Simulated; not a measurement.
Consider the isomerisation: `C[Si](O)(Cl)Cl` → `CO[SiH](Cl)Cl`.

Calculated with an electronic-structure code (gas phase, PBE0-D4/def2-TZVP geometries, no zero-point term in ΔE). CCSD(T)/CBS adds triple-zeta CCSD(T) − MP2 to the extrapolated MP2 energy (def2 sets, frozen cores). Functionals use def2-TZVPP. B3LYP here is the variant with VWN-RPA as its local correlation; programs differ in this. One conformer a species, not always the lowest.

Problem. Is it downhill or uphill in electronic energy at CCSD(T)/CBS, and by how much? (Estimate.)

Solution. The calculation gave: Uphill: ΔE = +26.4 kcal/mol.

Problem. What do these levels give: r2SCAN-D4, B3LYP-D4, ωB97X-V, ωB97M-V, r2SCAN0, BHLYP, LC-ωPBE, HF/def2-TZVPP, CCSD(T)/def2-TZVPP, HF/def2-QZVPP, MP2/def2-QZVPP, CCSD/CBS(def2)? (Estimate.)

Solution. The program gave: r2SCAN-D4 26.9, B3LYP-D4 24.7, ωB97X-V 25.0, ωB97M-V 26.4, r2SCAN0 27.1, BHLYP 24.3, LC-ωPBE 26.6, HF/def2-TZVPP 22.5, CCSD(T)/def2-TZVPP 25.7, HF/def2-QZVPP 22.4, MP2/def2-QZVPP 27.6, CCSD/CBS(def2) 26.1 kcal/mol.

Largest T1 diagnostic among the species: 0.010.

From BLYP to BHLYP (50 % exact exchange), in def2-TZVPP and without D4, ΔE moves by +0.8 kcal/mol. In def2-TZVPP, CCSD(T) changes the Hartree–Fock value by +3.2 kcal/mol (the triples alone add +0.2 kcal/mol) and MP2 changes it by +4.8 kcal/mol. At CCSD(T), def2-SVP lies −4.9 kcal/mol from the extrapolated value and def2-TZVPP −0.7 kcal/mol.

Wall times of runs on species here (9 atoms): LC-wPBE/def2-TZVPP single point, 2.7 s; B3LYP-D4/def2-TZVPP single point (2 runs), 4.9 to 5.5 s each; wB97M-V/def2-TZVPP single point (2 runs), 12 to 14 s each; CCSD(T)/def2-TZVPP single point (2 runs), 2.1 to 2.5 min each. They ran on 4 threads of Arm Neoverse V1. The hosts were shared, so the times are rough. The program was a development build.
